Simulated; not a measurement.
PBE against PBE0 for disilicic acid, multiplicity 1. Each level is taken at its own relaxed geometries (where no basis is named, def2-SVP; DFT functionals carry a dispersion term only where D3 is named).

The structure compared is the lowest at PBE0 among those that both levels reach and that pass the checks made (modes over 15 cm⁻¹, clear bonding, no singlet with degenerate open orbitals and, where defined, T1 under 0.022 for singlets or 0.03 for open shells and <S²> within 0.1 of the pure value). Its geometry at PBE0:

```xyz
15

O      0.6080     1.8057    -0.5243
Si     1.3610     0.3218    -0.5213
O      1.6777    -0.0140    -2.0950
O      2.7922     0.2831     0.2894
O      0.3010    -0.6686     0.2373
Si    -1.3310    -0.6242     0.5349
O     -2.0209    -1.4593    -0.6998
O     -1.7277    -1.3856     1.9402
O     -1.7830     0.9513     0.6670
H      0.9154     2.4341    -1.1851
H      2.3267    -0.7026    -2.2650
H      2.7348     0.0710     1.2255
H     -2.9187    -1.7631    -0.5403
H     -1.7759    -0.8054     2.7055
H     -1.1591     1.5561     0.2307
```
Charge 0, spin multiplicity 1.

```tsv
quantity	PBE	PBE0	PBE − PBE0
mean O–H bond (Å)	0.975	0.963	+0.012
mean O–Si bond (Å)	1.665	1.647	+0.018
highest mode (cm⁻¹)	3777	3946	-169
harmonic zero-point energy (kcal/mol)	56.74	58.97	-2.23
```

The ab initio and DFT runs are restricted. PBE started from a stationary point reached with GFN2-xTB; PBE0 started from a stationary point reached with GFN2-xTB. Only some starts were tried; other isomers or loose complexes may lie lower. Modes are matched by rank, not by symmetry. 

PBE0 is itself an approximate functional, so these are differences between two approximations. Differences are taken before rounding.
Bonds are judged by distance (1.2 times the sum of covalent radii, 1.32 for bridging hydrogen, 1.5 where pieces are held stiffly; atoms across a flat four-ring of two O, N, S or halogen bridges, and doubly bridged s-block atoms, are not joined).
